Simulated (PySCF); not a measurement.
Someone meant to run PySCF with B3LYP/def2-SVPD, IEF-PCM(water) on OSe (SMILES O=[Se]), triplet, at a GFN2-xTB geometry.

PySCF was given this input:
```python
from pyscf import gto, scf, dft, solvent

mol = gto.Mole()
mol.atom = '''
    O    -0.000000   -0.000000   -1.298509
    Se    0.000000    0.000000    0.305532
'''
mol.basis = 'def2-svpd'
mol.charge = 0
mol.spin = 2
mol.verbose = 4
mol.build()

mf = dft.UKS(mol)
mf.xc = 'b3lyp'
mf = mf.PCM()
mf.with_solvent.method = 'IEF-PCM'
mf.with_solvent.eps = 'water'
mf.kernel()
```

Output, abridged:

```
level_shift factor = 0
DIIS = <class 'pyscf.scf.diis.CDIIS'>
diis_start_cycle = 1
diis_space = 8
diis_damp = 0
SCF conv_tol = 1e-09
SCF conv_tol_grad = None
SCF max_cycles = 50
direct_scf = True
direct_scf_tol = 1e-13
number electrons alpha = 22  beta = 20
XC library pyscf.dft.libxc version 7.1.2
    S. Lehtola, C. Steigemann, M. J. T. Oliveira, and M. A. L. Marques,  SoftwareX 7, 1–5 (2018)
XC functionals = b3lyp
    P. J. Stephens, F. J. Devlin, C. F. Chabalowski, and M. J. Frisch,  J. Phys. Chem. 98, 11623 (1994)
radial grids:
    Treutler-Ahlrichs [JCP 102, 346 (1995); DOI:10.1063/1.469408] (M4) radial grids

becke partition: Becke, JCP 88, 2547 (1988); DOI:10.1063/1.454033
pruning grids: <function nwchem_prune>
grids dens level: 3
symmetrized grids: False
atomic radii adjust function: <function treutler_atomic_radii_adjust>
small_rho_cutoff = 0
******** <class 'pyscf.solvent.pcm.PCM'> (In testing) ********

WARN: PCM is an experimental feature. It is still in testing.
Features and APIs may be changed in the future.

lebedev_order = 29 (302 grids per sphere)
eps = water
frozen = False
Set gradient conv threshold to 3.16228e-05
tot grids = 34512
Traceback (most recent call last):
  File "input.py", line 19, in <module>
  File "<string>", line 2, in kernel
  File "site-packages/pyscf/scf/hf.py", line 2099, in scf
  File "site-packages/pyscf/scf/hf.py", line 132, in kernel
  File "site-packages/pyscf/solvent/_attach_solvent.py", line 88, in get_veff
  File "site-packages/pyscf/solvent/ddcosmo.py", line 764, in kernel
  File "site-packages/pyscf/solvent/pcm.py", line 470, in _get_vind
  File "site-packages/pyscf/solvent/pcm.py", line 433, in build
TypeError: unsupported operand type(s) for -: 'str' and 'float'
```

Question: Why isn't this the intended calculation, and what should change?

Answer: Eps was given the solvent's name. The program stops before any SCF cycle: `TypeError: unsupported operand type(s) for -: 'str' and 'float'`. Mend: 78.3553.
```diff
 mf.with_solvent.method = 'IEF-PCM'
-mf.with_solvent.eps = 'water'
+mf.with_solvent.eps = 78.3553
 mf.kernel()
```
The mended run converges to -2476.41072 Eh.
